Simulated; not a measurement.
Values are calculated unless marked as measured or tabulated.
All-electron atom: the uranium ion U15+ in [Xe] 4f14 5d9 (the NIST ground configuration).

Code: a radial shooting solver on a logarithmic mesh with Libxc functionals. Model: scalar-relativistic Kohn-Sham, LDA (Slater exchange, VWN5 correlation), spin-polarised, spherical densities, finite nucleus; open shells are filled with parallel spins first (spin-orbit coupling, left out, can overturn this in heavy ions); Fermi nuclear charge, rms radius 5.8571 fm.

Energy parts (hartree):
total: -27884.0591
kinetic: 32744.9213
electron-nucleus: -69810.3285
Hartree: 9629.5612
exchange-correlation: -448.2132

Orbitals (lengths in bohr, moments of r in powers of bohr; <r^-3> diverges for s and p1/2):
| orbital | occ. | eigenvalue (hartree) | <r^-3> | <r^4> |
|---|---|---|---|---|
| 1s up | 1 | -4266.558 | - | 1.965e-07 |
| 1s down | 1 | -4266.557 | - | 1.965e-07 |
| 2s up | 1 | -805.7655 | - | 0.00002690 |
| 2s down | 1 | -805.7573 | - | 0.00002690 |
| 2p up | 3 | -671.8878 | 47460 | 0.00002442 |
| 2p down | 3 | -671.8806 | 47460 | 0.00002442 |
| 3s up | 1 | -210.6313 | - | 0.0009487 |
| 3s down | 1 | -210.6267 | - | 0.0009487 |
| 3p up | 3 | -173.4414 | 11510 | 0.001129 |
| 3p down | 3 | -173.4365 | 11510 | 0.001129 |
| 3d up | 5 | -141.0001 | 1281 | 0.0008707 |
| 3d down | 5 | -140.9935 | 1281 | 0.0008707 |
| 4s up | 1 | -60.70013 | - | 0.01913 |
| 4s down | 1 | -60.69195 | - | 0.01913 |
| 4p up | 3 | -48.52436 | 3036 | 0.02649 |
| 4p down | 3 | -48.51616 | 3036 | 0.02648 |
| 4d up | 5 | -36.23035 | 308.2 | 0.03314 |
| 4d down | 5 | -36.22089 | 308.3 | 0.03312 |
| 4f up | 7 | -23.20215 | 69.05 | 0.03757 |
| 4f down | 7 | -23.19211 | 69.08 | 0.03749 |
| 5s up | 1 | -20.60767 | - | 0.3246 |
| 5s down | 1 | -20.57383 | - | 0.3242 |
| 5p up | 3 | -16.72754 | 760.7 | 0.5060 |
| 5p down | 3 | -16.69014 | 761.7 | 0.5059 |
| 5d up | 5 | -12.56101 | 67.56 | 0.8690 |
| 5d down | 4 | -12.52284 | 67.57 | 0.8708 |
| 6s up | 0 | -9.62883 | - | 3.904 |
| 6s down | 0 | -9.60540 | - | 3.924 |
| 6p up | 0 | -8.23359 | 245.8 | 5.994 |
| 6p down | 0 | -8.21487 | 244.7 | 6.030 |

The highest occupied level is 5d down at -340.76 eV. Summed over all electrons, <r^2> = 16.60 bohr^2, which gives a Langevin (diamagnetic) susceptibility term of -13.1 x 10^-6 cm^3/mol. Spin moment in Bohr magnetons: 1. The electron density at the nucleus is 6.734e+06 e/bohr^3 (large components only).

Timing: the run behind this took 0.29 s (wall time) on one thread (processor not recorded).
